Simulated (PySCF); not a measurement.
# One molecule, a ladder of functionals, a line

Molecule: `[SiH2](OC)[SeH]`, CH6OSeSi.

Numbering as in the mapped SMILES `[CH3:1][O:2][SiH2:3][SeH:4]`; H(Xn) means a hydrogen on atom n.

GIAO shieldings (ppm, equivalent atoms averaged) in PySCF on the PBE0-D3(BJ)/def2-SVP geometry, basis pcSseg-2, gas phase, non-relativistic:

```tsv
functional	exact exchange (%)	σ(C1)	σ(O2)	σ(Si3)	σ(Se4)
BLYP	0	118.3	287.1	318.4	1966.6
BP86	0	122.5	293.1	327.1	2011.0
PBE	0	122.9	292.9	328.3	2022.0
B3LYP	20	123.9	299.5	333.0	2021.0
mPW1PW91	25	128.6	306.9	345.7	2076.1
BHandHLYP	50	131.2	313.9	355.7	2089.0
HF	100	141.8	332.6	398.5	2190.8
```

Problem. Fit each shielding as a line in the percentage of exact exchange.

Solution. σ(C1) = 121.3 + 0.21 x (rms 1.7 ppm); σ(O2) = 292.0 + 0.42 x (rms 2.6 ppm); σ(Si3) = 323.5 + 0.73 x (rms 4.2 ppm); σ(Se4) = 2000.9 + 1.90 x (rms 20.2 ppm). The functionals also differ in their semilocal parts, which the line can't hold; Hartree–Fock has no correlation at all.

Problem. What does the line predict for PBE0 (25 %), and what does the run give?

Solution. σ(C1): 126.5 predicted, 129.3 computed; σ(O2): 302.5 predicted, 307.2 computed; σ(Si3): 341.8 predicted, 346.6 computed; σ(Se4): 2048.4 predicted, 2085.4 computed ppm.

Cost: 8 timed runs behind this (inputs of 10 atoms) needed 20 to 35 s of wall time each (median 27 s), on one thread of Arm Neoverse V2. Of these: HF/pcSseg-2 NMR shielding, 20 s; PBE0/pcSseg-2 NMR shielding, 26 s; PBE/pcSseg-2 NMR shielding, 33 s; BLYP/pcSseg-2 NMR shielding, 35 s. This isn't a like-for-like benchmark. The hosts were shared with other jobs, which can slow a run.
